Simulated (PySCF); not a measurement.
Isomers of C3H12Si2, from PBE0-D3(BJ)/def2-SVP geometry optimisation, gas phase in PySCF. One conformer each, no zero-point energy, no frequencies.

Task: Which is lowest in electronic energy at this level?
A. `C[Si]([SiH3])(C)C` (Si(SiH3)Me3): A = 3014, B = 1893, C = 1892 MHz, dipole 1.34 D
B. `[CH3:1][CH2:2][CH2:3][SiH2:4][SiH3:5]` with C1–C2–C3–Si4 180°, C2–C3–Si4–Si5 62°: A = 4979, B = 1286, C = 1098 MHz, dipole 1.04 D
C. `[CH3:1][SiH2:2][CH2:3][CH2:4][SiH3:5]` with C1–Si2–C3–C4 180°, Si2–C3–C4–Si5 180°: A = 10499, B = 954.0, C = 907.9 MHz, dipole 0.86 D
D. `[CH3:1][CH:2]([CH3:3])[SiH2:4][SiH3:5]` with C1–C2–Si4–Si5 -67°: A = 3943, B = 1634, C = 1590 MHz, dipole 1.08 D
E. `[CH3:1][C@H:2]([SiH3:3])[CH2:4][SiH3:5]` with C1–C2–C4–Si5 -61°: A = 5932, B = 1370, C = 1188 MHz, dipole 0.19 D

Result: A. That is Si(SiH3)Me3, `C[Si](C)(C)[SiH3]`, 15.4 kcal/mol below the next.

```json
{"SMILES": "C[Si](C)(C)[SiH3]", "mapped SMILES": "–", "E (Eh)": "-699.89885", "relative (kcal/mol)": "0.0", "relative (kJ/mol)": "0.0", "dipole (D)": "1.34"}
{"SMILES": "C[SiH2]CC[SiH3]", "mapped SMILES": "[CH3:1][SiH2:2][CH2:3][CH2:4][SiH3:5]", "E (Eh)": "-699.87432", "relative (kcal/mol)": "15.4", "relative (kJ/mol)": "64.4", "dipole (D)": "0.86"}
{"SMILES": "CCC[SiH2][SiH3]", "mapped SMILES": "[CH3:1][CH2:2][CH2:3][SiH2:4][SiH3:5]", "E (Eh)": "-699.86889", "relative (kcal/mol)": "18.8", "relative (kJ/mol)": "78.7", "dipole (D)": "1.04"}
{"SMILES": "CC(C)[SiH2][SiH3]", "mapped SMILES": "[CH3:1][CH:2]([CH3:3])[SiH2:4][SiH3:5]", "E (Eh)": "-699.86801", "relative (kcal/mol)": "19.4", "relative (kJ/mol)": "81.0", "dipole (D)": "1.08"}
{"SMILES": "C[C@H]([SiH3])C[SiH3]", "mapped SMILES": "[CH3:1][C@H:2]([SiH3:3])[CH2:4][SiH3:5]", "E (Eh)": "-699.85915", "relative (kcal/mol)": "24.9", "relative (kJ/mol)": "104.2", "dipole (D)": "0.19"}
```

Cost: 5 timed runs behind this (PBE0-D3(BJ)/def2-SVP geometry optimisation; inputs of 17 atoms) took 35 s to 2.2 min of wall time each (median 73 s), on one thread of Intel Xeon Platinum 8259CL or Intel Xeon at 2.5 GHz (where recorded). Some hosts were shared, so the times are rough.
